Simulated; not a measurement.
Reactions of CH7BO2Si (`OCBO[SiH3]`).

Gas-phase electronic energies from the program, PBE0-D4/def2-TZVP geometries. CCSD(T)/CBS adds triple-zeta CCSD(T) − MP2 to the extrapolated MP2 energy (def2 sets, frozen cores). This one scheme is used for every species. Functionals use def2-TZVPP. Elements past krypton have def2 core potentials. For Sn outer-core shells are correlated without core-valence functions, which leaves a few kJ/mol of doubt a bond. One conformer a species, not always the lowest. Close contacts that the SMILES don't draw, and that count in the energies: O···B 1.68 Å in `BCO`.

```
                                                     reaction  PBE-D4 (eV)  MP2/CBS(def2) (eV)  B2PLYP (eV)
                  `OCBO[SiH3]` + `CBN` → `CBNCO` + `BO[SiH3]`         0.38                0.38         0.37
    `OCBO[SiH3]` + `[F][Sn][F]` → `OCBF` + `[F][Sn][O][SiH3]`         0.09                0.05         0.07
                   `OCBO[SiH3]` + CH₃OH → `BCO` + `OCO[SiH3]`         1.82                2.01         2.01
                  `OCBO[SiH3]` + CH₃SH → `CSBO[SiH3]` + CH₃OH        -0.90               -0.90        -0.83
      `OCBO[SiH3]` + `NC(O)(O)F` → `OC(O)(F)N[SiH3]` + `OBCO`         0.26                0.33         0.38
            `OCBO[SiH3]` + `CC(C)C` → `CBCO` + `CC(C)O[SiH3]`         1.54                1.74         1.68
`OCBO[SiH3]` + `CN[SiH](O)O` → `CN([SiH3])[SiH](O)O` + `OBCO`         0.16                0.25         0.33
                  `OCBO[SiH3]` + `NBF` → `OCNBF` + `BO[SiH3]`         0.50                0.51         0.49
            `OCBO[SiH3]` + `CN(C)N` → `CN(C)N[SiH3]` + `OBCO`         0.34                0.45         0.50
  `OCBO[SiH3]` + `N[SiH](O)Cl` → `N[SiH](Cl)O[SiH3]` + `OBCO`        -0.31               -0.29        -0.27
```

(1) Give the CCSD(T)/CBS values in the same order. (An estimate is asked.)

Largest T1 diagnostic: 0.017, for `[F][Sn][F]`.

Answers

(1) The calculation gave: 0.38, 0.06, 2.00, -0.84, 0.35, 1.69, 0.27, 0.50, 0.46, -0.29 eV.

Wall times of runs on species here (3 to 15 atoms): PBE0-D4/def2-TZVPP single point (26 runs), 0.35 to 6.5 s each on 2 to 4 threads, plus one NVIDIA H100 GPU for 2 of the runs; PBE0-D4/def2-TZVP vibrational analysis (17 runs), 7.5 s to 4.1 min each on 2 to 4 threads, plus one NVIDIA H100 GPU for one of the runs. They ran on various AMD EPYC, Arm Neoverse and Intel Xeon processors (where recorded). Some hosts and some GPUs were shared with other jobs. The program was a development build.
